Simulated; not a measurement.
Fractional charge and spin in the 7p shell of tennessine: the spin-up occupation runs from 2 to 3 and the spin-down occupation from 1 to 2; the fullest corner is Ts, [Rn] 5f14 6d10 7s2 7p(up 3, down 2). Calculated with a radial shooting solver on a logarithmic mesh with Libxc functionals: scalar-relativistic Kohn-Sham, PBEsol, spin-polarised, spherical densities, finite nucleus; Fermi nuclear charge, rms radius of each element as measured or else 0.836 A^(1/3) + 0.57 fm. Energy (eV) minus the two flat planes that join the four corners (they meet along the diagonal where the two added fractions sum to one electron); zero is where a piecewise linear energy would lie.

down \ up,2,2.5,3
1,0.000,-0.974,0.000
1.5,-0.948,0.158,-0.850
2,0.000,-0.876,0.000

Corners above the fullest one (they belong to Ts+ and the next ion): (up 3, down 1) 9.248 eV, (up 2, down 2) 9.876 eV, (up 2, down 1) 27.065 eV. With half an added electron in each spin the energy lies 0.158 eV from the planes, and with half an added electron in spin up alone -0.974 eV. The planes are only a guide here: the flat-plane condition holds for ground states with one frontier orbital, while this shell is degenerate and averaged over m.

Cost: 9 timed runs behind this needed 0.4 to 0.43 s of wall time each (median 0.41 s), on one thread (processor not recorded).
